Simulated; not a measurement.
The praseodymium ion Pr4+, configuration [Xe] 4f1. All-electron calculation, Dirac Kohn-Sham, PBEsol, spin-unpolarised, spherical densities, point nucleus; open shells fill j = l - 1/2 first. Program: a radial shooting solver on a logarithmic mesh with Libxc functionals.

Normalised radial functions P(r) = r R(r) (large component), r in bohr:

r,5s1/2,4f7/2,5d3/2
0.002314,0.0741,0.0000,0.0000
0.003062,0.0908,0.0000,0.0001
0.004084,0.1098,0.0000,0.0001
0.005404,0.1289,0.0000,0.0003
0.007208,0.1467,0.0000,0.0006
0.009537,0.1578,0.0000,0.0012
0.01272,0.1566,0.0000,0.0025
0.01696,0.1338,0.0001,0.0052
0.02245,0.0825,0.0003,0.0105
0.02994,-0.0039,0.0010,0.0210
0.03961,-0.1121,0.0026,0.0395
0.05283,-0.2162,0.0069,0.0716
0.07047,-0.2549,0.0174,0.1205
0.09324,-0.1695,0.0405,0.1811
0.1244,0.0539,0.0899,0.2387
0.1645,0.2977,0.1799,0.2528
0.2195,0.3596,0.3324,0.1751
0.2927,0.0795,0.5466,-0.0162
0.3873,-0.3646,0.7808,-0.2507
0.5165,-0.5441,0.9747,-0.3907
0.6834,-0.1581,1.0357,-0.2867
0.9115,0.5497,0.9364,0.0688
1.206,0.9787,0.7253,0.4894
1.609,0.8787,0.4677,0.7665
2.146,0.4720,0.2402,0.7437
2.839,0.1546,0.0939,0.4963
3.786,0.0265,0.0240,0.2162
5.01,0.0022,0.0037,0.0572
6.682,0.0001,0.0003,0.0074

5s1/2: eigenvalue -80.935 eV, 4 radial nodes at r = 0.0296, 0.117, 0.308, 0.731 bohr, <r> = 1.43 bohr, 90 % of the charge inside 2.03 bohr. 4f7/2 (empty): eigenvalue -48.354 eV, 0 radial nodes, <r> = 0.935 bohr, 90 % of the charge inside 1.55 bohr. 5d3/2 (empty): eigenvalue -36.040 eV, 2 radial nodes at r = 0.287, 0.870 bohr, <r> = 2.07 bohr, 90 % of the charge inside 3.03 bohr.

Time and hardware: the run behind this took 0.23 s (wall time) on one thread (processor not recorded).
